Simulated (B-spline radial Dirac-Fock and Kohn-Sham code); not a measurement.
## Core and valence levels of Cf⁷⁵⁺

System: californium as Cf⁷⁵⁺, configuration [Ar] 3d5; nuclear rms radius 5.8435 fm (A = 251).

The computed values come from an atomic code on a B-spline grid: multi-electron Dirac-Fock with separately optimised hole states, Breit and Lamb-shift corrections added in first order. No correlation. Energies are counted from the vacuum level.

All terms are in eV, carry their sign (relaxation lowers the binding energy) and add up to the binding energy; ⟨r⟩ is the mean radius of the orbital in the initial state.

| subshell | −ε (Koopmans) | relaxation | Gaunt | retardation | QED | binding energy | ⟨r⟩ (bohr) |
| --- | --- | --- | --- | --- | --- | --- | --- |
| K | 142032.6 | -52.54 | -662.71 | 64.02 | -322.30 | 141059.1 | 0.012 |
| L1 | 32108.0 | -15.44 | -84.32 | 6.60 | -56.49 | 31958.4 | 0.051 |
| L2 | 31248.8 | -20.05 | -137.93 | 11.24 | -6.68 | 31095.4 | 0.041 |
| L3 | 25920.4 | -14.75 | -83.35 | 20.16 | -8.19 | 25834.3 | 0.052 |
| M1 | 12161.0 | -2.24 | -20.54 | 1.99 | -14.46 | 12125.7 | 0.129 |
| M2 | 11796.3 | -2.90 | -32.66 | 2.67 | -2.36 | 11761.0 | 0.120 |
| M3 | 10424.4 | -1.99 | -20.08 | 5.33 | -2.70 | 10405.0 | 0.137 |
| M4,5 | 9793.6 | -2.73 | -12.07 | 2.05 | 0.19 | 9781.0 | 0.122 |

For the deepest level, K (1s), the Breit terms make up -0.424 % of the binding energy, QED -0.228 % and orbital relaxation -0.037 %.

Going to the tabulated ground configuration of the next ion removes an electron from M4,5 (3d), computed at 9781.0 eV. NIST lists 9660 ± 100 eV as the ionisation energy of this species (theoretical), -121.00 eV from the computed value. Where a p, d or f shell is open in either ion the computed value averages over both j values and all terms, while the table refers to the lowest levels; that difference holds spin-orbit splitting (largest in heavy or highly charged ions), term energies where several electrons share open shells, and correlation, and it can reach 10 % or more.
